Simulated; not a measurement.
Calculated with an electronic-structure code (gas phase, PBE0-D4/def2-TZVP geometries, no zero-point term in ΔE). CCSD(T)/CBS is the MP2 limit (def2-TZVPP, def2-QZVPP) plus CCSD(T) − MP2 in def2-TZVPP, frozen cores. Functionals use def2-TZVPP. Elements past krypton have def2 core potentials. For I outer-core shells are correlated without core-valence functions, which leaves a few kJ/mol of doubt a bond. Each species was taken in one conformer, which may not be the lowest.

Consider the redistribution: `CC[SiH](F)I` + `C[Si](F)(F)I` → `CC[SiH](C)F` + `F[Si](F)(I)I`.

```csv
level,ΔE (kJ/mol)
PBE0-D4,30.5
PBE,28.9
MP2/def2-TZVPP,31.8
CCSD/def2-TZVPP,32.4
```

Q: What does CCSD(T)/CBS give? (An estimate is asked.)

A: The calculation gave: +31.0 kJ/mol. The listed levels differ from it by -0.5, -2.1, 0.8, 1.4 kJ/mol.

Largest T1 diagnostic among the species: 0.010.

In def2-TZVPP, CCSD(T) changes the Hartree–Fock value by −4.5 kJ/mol (the triples alone add −0.6 kJ/mol) and MP2 changes it by −4.5 kJ/mol.

CCSD(T)/CBS has its own doubt, a few kJ/mol and more with outer-core shells, so smaller differences from it don't rank the levels.

Wall times of runs on species here (5 to 14 atoms): PBE0-D4/def2-TZVPP single point (4 runs), 1.3 to 5.5 s each on 2 to 4 threads; PBE0-D4/def2-TZVP vibrational analysis (3 runs), 48 to 86 s each on 4 threads. They ran on various AMD EPYC and Arm Neoverse processors. The hosts were shared, so the times are rough. The program was a development build.
